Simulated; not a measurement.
Gas-phase electronic energies from the program, PBE0-D4/def2-TZVP geometries. CBS: MP2 limit from def2 TZ/QZ plus the TZ coupled-cluster correction, frozen cores. Functionals use def2-TZVPP. HSE06 is defined as in plane-wave codes. Elements past krypton have def2 core potentials. For Sb outer-core shells are correlated without core-valence functions, which leaves a few kJ/mol of doubt a bond. One conformer a species, not always the lowest.

Reaction (cleavage of the Si–Sb bond): `[OH][SbH][SiH3]` + `NC(N)O` → `NC(O)N[SiH3]` + `[OH][SbH2]`

**Question.** Is it downhill or uphill in electronic energy at CCSD(T)/CBS, and by how much? (Estimate.)

**Answer.** The calculation gave: Downhill: ΔE = -3.5 kcal/mol.

**Question.** What do these levels give: LDA (SPW92), PBE0-D4, revPBE, r2SCAN, HSE06, BHLYP, CAM-B3LYP, HF/def2-SVP, MP2/def2-SVP, CCSD/def2-TZVPP, CCSD(T)/def2-TZVPP, SCS-MP2/def2-QZVPP? (Estimate.)

**Answer.** The program gave: LDA (SPW92) -2.2, PBE0-D4 -1.9, revPBE -0.1, r2SCAN -3.2, HSE06 -1.6, BHLYP -5.3, CAM-B3LYP -5.5, HF/def2-SVP -6.2, MP2/def2-SVP -5.9, CCSD/def2-TZVPP -5.4, CCSD(T)/def2-TZVPP -5.1, SCS-MP2/def2-QZVPP -5.2 kcal/mol.

Largest T1 diagnostic among the species: 0.014.

In def2-TZVPP, CCSD(T) changes the Hartree–Fock value by +2.0 kcal/mol (the triples alone add +0.3 kcal/mol) and MP2 changes it by +2.0 kcal/mol. From BLYP to BHLYP (50 % exact exchange), in def2-TZVPP and without D4, ΔE moves by −2.5 kcal/mol.

Wall times of runs on species here (5 to 13 atoms): PBE0-D4/def2-TZVPP single point (4 runs), 1.1 to 3.5 s each; MP2/def2-QZVPP single point (4 runs), 4.6 to 32 s each; PBE0-D4/def2-TZVP relaxation (4 runs), 8.5 to 39 s each; PBE0-D4/def2-TZVP vibrational analysis (4 runs), 27 s to 3.2 min each. They ran on 2 to 4 threads of AMD EPYC 9B14 or Arm Neoverse V1 (where recorded). Some hosts were shared, so the times are rough. The program was a development build.
